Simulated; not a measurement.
Reaction (redistribution): `[OH][Ti]([F])([Cl])[I]` + `CC1=CC(C(F)(F)F)=[O+][Ti-]([OH])([OH])([OH])[O]1` → `CC1=CC(C(F)(F)F)=[O+][Ti-]([OH])([F])([Cl])[O]1` + `[OH][Ti]([OH])([OH])[I]`

Calculated with an electronic-structure code (gas phase, PBE0-D4/def2-TZVP geometries, no zero-point term in ΔE). CCSD(T)/CBS adds triple-zeta CCSD(T) − MP2 to the extrapolated MP2 energy (def2 sets, frozen cores). Functionals use def2-TZVPP. B3LYP here is the variant with VWN-RPA as its local correlation; programs differ in this. HSE06 is defined as in plane-wave codes. Elements past krypton have def2 core potentials. For I, Ti outer-core shells are correlated without core-valence functions, which leaves a few kJ/mol of doubt a bond. Scalar relativity is left out up to krypton. One conformer a species, not always the lowest.

`[OH][Ti]([F])([Cl])[I]`:

```xyz
6

O    -1.306    0.348    0.415
Ti    0.375   -0.074    0.160
F     1.267    0.228    1.625
Cl    0.523   -2.171   -0.426
I     1.296    1.365   -1.746
H    -2.154    0.303   -0.029
```

`CC1=CC(C(F)(F)F)=[O+][Ti-]([OH])([OH])([OH])[O]1`:

Z-matrix (Å, degrees):
```
Ti
O 1 2.052
O 1 1.807 2 122.4
O 1 1.808 2 122.8 3 -166.3
C 1 3.055 2 17.7 3 -83.2
O 1 1.806 2 82.3 3 96.9
O 1 2.029 2 79.7 3 -83.3
H 1 2.440 2 120.7 3 23.2
H 1 2.439 2 121.0 3 170.4
C 5 1.532 1 142.3 2 0.1
C 5 1.374 1 98.0 2 -179.9
H 6 0.959 1 126.1 2 -0.1
C 7 1.254 1 138.0 2 0.1
F 10 1.333 5 110.2 1 -59.7
F 10 1.333 5 110.2 1 59.4
F 10 1.333 5 112.6 1 179.9
H 11 1.078 5 120.1 1 -180.0
C 13 1.492 7 117.0 1 180.0
H 18 1.088 13 112.4 7 -179.6
H 18 1.093 13 108.8 7 58.6
H 18 1.093 13 108.8 7 -57.7
```

`CC1=CC(C(F)(F)F)=[O+][Ti-]([OH])([F])([Cl])[O]1`:

Z-matrix (Å, degrees):
```
Ti
O 1 1.962
O 1 1.783 2 127.2
Cl 1 2.207 2 116.0 3 -160.2
C 1 2.999 2 17.5 3 -82.4
F 1 1.753 2 87.7 3 97.7
O 1 2.074 2 80.3 3 -75.6
H 1 2.429 2 123.3 3 -23.7
C 5 1.532 1 140.4 2 -4.9
C 5 1.369 1 99.3 2 177.0
C 7 1.255 1 135.2 2 -8.6
F 9 1.334 5 112.0 1 -176.3
F 9 1.329 5 110.2 1 -56.0
F 9 1.331 5 110.0 1 63.5
H 10 1.078 5 120.0 1 177.5
C 11 1.491 7 117.3 1 -173.3
H 16 1.088 11 112.4 7 -177.6
H 16 1.093 11 108.6 7 61.0
H 16 1.092 11 109.3 7 -55.4
```

`[OH][Ti]([OH])([OH])[I]`:

Cartesian coordinates in Å:
```
O 1.321 -0.744 -0.848
Ti -0.030 0.151 -0.120
O -1.470 -0.046 -1.153
O -0.391 -0.381 1.534
I 0.669 2.655 0.013
H 2.275 -0.723 -0.770
H -2.398 -0.058 -0.911
H 0.024 -0.854 2.255
```

```csv
level,ΔE (kcal/mol),difference from CCSD(T)/CBS
LDA (SPW92),-1.6,0.1
revPBE-D4,-1.3,0.4
BLYP-D4,-1.3,0.4
r2SCAN-D4,-1.5,0.2
B97M-V,-1.5,0.2
PBE0-D4,-2.0,-0.3
B3LYP-D4,-1.9,-0.2
r2SCANh-D4,-1.7,0.0
HSE06-D4,-2.0,-0.3
BHLYP-D4,-2.7,-1.0
CAM-B3LYP-D4,-2.5,-0.8
ωB97X-V,-2.6,-0.9
ωB97M-V,-2.4,-0.7
B2PLYP,-1.1,0.6
PBE-QIDH,-1.7,0.0
PBE,-1.2,0.5
revPBE,-1.0,0.7
BLYP,-1.0,0.7
r2SCAN,-1.4,0.3
PBE0,-1.9,-0.2
B3LYP,-1.6,0.1
r2SCAN0,-2.0,-0.3
HSE06,-1.8,-0.1
BHLYP,-2.5,-0.8
CAM-B3LYP,-2.3,-0.6
LC-ωPBE,-2.7,-1.0
RPA@PBE/def2-TZVPP,-0.6,1.1
HF/def2-SVP,-4.6,-2.9
MP2/def2-SVP,-2.3,-0.6
CCSD/def2-SVP,-3.7,-2.0
CCSD(T)/def2-SVP,-2.9,-1.2
HF/def2-TZVPP,-4.0,-2.3
SCS-MP2/def2-TZVPP,-1.2,0.5
CCSD/def2-TZVPP,-2.4,-0.7
CCSD(T)/def2-TZVPP,-1.8,-0.1
HF/def2-QZVPP,-4.0,-2.3
MP2/def2-QZVPP,-0.9,0.8
HF/CBS(def2),-4.0,-2.3
MP2/CBS(def2),-0.8,0.9
CCSD/CBS(def2),-2.3,-0.6
CCSD(T)/CBS,-1.7,0
```

Largest T1 diagnostic among the species: 0.023, so the coupled-cluster value is less sure than usual.

At CCSD(T), def2-SVP lies −1.2 kcal/mol from the extrapolated value and def2-TZVPP −0.1 kcal/mol. From BLYP to BHLYP (50 % exact exchange), in def2-TZVPP and without D4, ΔE moves by −1.5 kcal/mol.

CCSD(T)/CBS has its own doubt, a few kJ/mol and more with outer-core shells, so smaller differences from it don't rank the levels.

Wall-clock times of runs on species here (6 to 21 atoms): BLYP-D4/def2-TZVPP single point (4 runs), 2 to 7.5 s each on 2 to 11 threads, plus one NVIDIA H100 GPU for 3 of the runs; PBE0-D4/def2-TZVPP single point (4 runs), 2.2 to 7 s each on 2 to 11 threads, plus one NVIDIA H100 GPU for 3 of the runs; B3LYP-D4/def2-TZVPP single point (4 runs), 2.7 to 7 s each on 2 to 11 threads, plus one NVIDIA H100 GPU for 3 of the runs; B97M-V/def2-TZVPP single point (4 runs), 2.9 to 12 s each on 2 to 11 threads, plus one NVIDIA H100 GPU for 3 of the runs; MP2/def2-QZVPP single point (3 runs), 7 to 18 s each on 4 to 11 threads, plus one NVIDIA H100 GPU for 2 of the runs; CCSD(T)/def2-TZVPP single point (4 runs), 4.7 s to 6.2 min each on 2 to 11 threads, plus one NVIDIA H100 GPU for 3 of the runs. They ran on AMD EPYC 7R13 or Arm Neoverse V1 (where recorded). Some hosts and some GPUs were shared with other jobs. The program was a development build.
